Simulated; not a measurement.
HBeCl (SMILES [BeH][Cl]), singlet, geometry from GFN2-xTB (such geometries of metal compounds can be far from the true shape).

The input:
Input:
```yaml
crystal:
  periodic: [false, false, false]
  atoms:
    - {symbol: Be, position_ang: [-0.00000000, -0.00000000, -1.29941130]}
    - {symbol: H, position_ang: [-0.00000000, -0.00000000, -2.56618036]}
    - {symbol: Cl, position_ang: [0.00000000, 0.00000000, 0.45669562]}
basis:
  gaussian:
    orbitals: cc-pV_D+d_Z.json
hamiltonian:
  xc: cam_b3lyp
```
The basis file holds cc-pV(D+d)Z in the JSON format of the Basis Set Exchange.

Q: What is the computed total energy (unnamed code with CAM-B3LYP/cc-pV(D+d)Z)?

A: -475.6040 Eh

Q: Estimate the number of basis functions that CAM-B3LYP/cc-pV(D+d)Z returns for this input.

A: 42
